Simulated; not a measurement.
One change: `[CH3][GaH][N]=C=O` becomes `O=C=[N][InH2]`.

PBE0-D4/def2-TZVP geometries, multiplicity 1. Each molecule was computed in one conformer, which needn't be the lowest.

Elements past krypton have def2 core potentials. Scalar relativity is left out up to krypton.

```csv
property,`[CH3][GaH][N]=C=O`
HOMO–LUMO gap (B3LYP/def2-TZVPP) / eV,5.84
size of the dipole moment (B3LYP/def2-TZVPP) / D,3.64
HOMO–LUMO gap (ωB97M-V/def2-TZVPP) / eV,10.25
HOMO–LUMO gap (PBE/def2-TZVPP) / eV,4.25
size of the dipole moment (ωB97M-V/def2-TZVPP) / D,3.65
HOMO energy (PBE0/def2-TZVPP) / eV,-7.88
```

(1) Give the same properties after the change, and the shifts. (Best estimate.)

Results:

(1) Computed: 
| property | `O=C=[N][InH2]` | shift |
| --- | --- | --- |
| HOMO–LUMO gap (B3LYP/def2-TZVPP) / eV | 5.37 | -0.47 |
| size of the dipole moment (B3LYP/def2-TZVPP) / D | 3.89 | 0.25 |
| HOMO–LUMO gap (ωB97M-V/def2-TZVPP) / eV | 9.59 | -0.66 |
| HOMO–LUMO gap (PBE/def2-TZVPP) / eV | 3.86 | -0.39 |
| size of the dipole moment (ωB97M-V/def2-TZVPP) / D | 3.96 | 0.31 |
| HOMO energy (PBE0/def2-TZVPP) / eV | -7.99 | -0.11 |

With PBE0 the HOMO falls by 0.11 eV and the LUMO falls by 0.58 eV, so the gap narrows by about 0.47 eV. PBE moves the HOMO by -0.12 eV and ωB97M-V by -0.12 eV. Dipoles are sizes alone; their direction can turn.

B3LYP here is the variant with VWN-RPA as its local correlation; programs differ in this.

Positive LUMOs are unbound, so they and the gaps depend on the basis.

Wall times of runs on species here (6 to 9 atoms): PBE0-D4/def2-TZVPP single point (2 runs), 0.8 to 2.9 s each; B97M-V/def2-TZVPP single point (2 runs), 1.7 to 8.5 s each; wB97M-V/def2-TZVPP single point (2 runs), 2.7 to 11 s each; PBE0-D4/def2-TZVP relaxation (2 runs), 20 to 21 s each; PBE0-D4/def2-TZVP vibrational analysis (2 runs), 26 s to 2.2 min each. They ran on 4 threads of Intel Xeon 6975P-C (where recorded). Some hosts were shared, so the times are rough. The program was a development build.
